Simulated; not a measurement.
Values are calculated unless marked as measured or tabulated.
Es13+, configuration [Hg] 5f4 6p2. Code: a radial shooting solver on a logarithmic mesh with Libxc functionals. Model: Dirac Kohn-Sham, PBE, spin-unpolarised, spherical densities, point nucleus; open shells are shared between the two j in proportion to 2j + 1.

Spin-orbit splittings of the eigenvalues, e(l+1/2) - e(l-1/2), with zeta = 2 splitting/(2l+1) and mean radii in bohr:

shell  occ.  splitting (eV)  zeta (eV)  <r> j=l-1/2  <r> j=l+1/2
2p        6            5557       3705      0.04023      0.05148
3p        6            1305      870.3       0.1228       0.1430
3d       10           252.2      100.9       0.1227       0.1285
4p        6           353.4      235.6       0.2806       0.3190
4d       10           63.02      25.21       0.3129       0.3239
4f       14           17.44      4.982       0.3068       0.3121
5p        6           93.08      62.05       0.5907       0.6662
5d       10           14.50      5.798       0.7177       0.7407
5f        4           2.845     0.8129       0.8779       0.8901
6p        2           25.15      16.77        1.186        1.314
6d        0           3.860      1.544        1.479        1.514

Cost: the calculation behind this needed 0.24 s on one thread (processor not recorded).
